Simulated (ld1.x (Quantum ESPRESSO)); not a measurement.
**Building the PAW potential for barium (Ba) (PBE, scalar-relativistic).**

Ba (Z = 56), PAW, made with ld1.x (Quantum ESPRESSO) 7.5 (PBE, scalar-relativistic). Core [Kr] 4d10 5s2, reference 5p6 5d0 6s2 6p0. Waves: 6s (bound): rcut 1.45, rcutus 1.85 bohr; 6s channel at 2.45 Ry: rcut 1.45, rcutus 1.85 bohr; 5p (bound): rcut 2.55, rcutus 3.35 bohr; 6p (bound, empty): rcut 2.55, rcutus 3.35 bohr; 5d (bound, empty): rcut 3.30, rcutus 4.40 bohr; 5d channel at 2.15 Ry: rcut 3.30, rcutus 4.40 bohr. Local part: all-electron potential smoothed inside 3.90 bohr (lloc = -1). Core correction: Bessel-smoothed model core inside 1.25 bohr. Augmentation charge: BESSEL, radius 1.45 bohr.

Question: Is a potential produced?

Answer: No. ld1.x (Quantum ESPRESSO) 7.5 stopped with "run_pseudo: Errors in PS-KS equation": the pseudo-atom solver did not find the valence states with the expected number of nodes, which is the usual sign of a ghost state. The 6s radius of 1.85 bohr lies inside the outermost node of the all-electron wave at 1.97 bohr. Before that it printed "Warning: n=1, l=0 expected 0 nodes, found 1".

Timing: the calculation behind this lasted 0.95 s of wall time on one thread (processor not recorded).
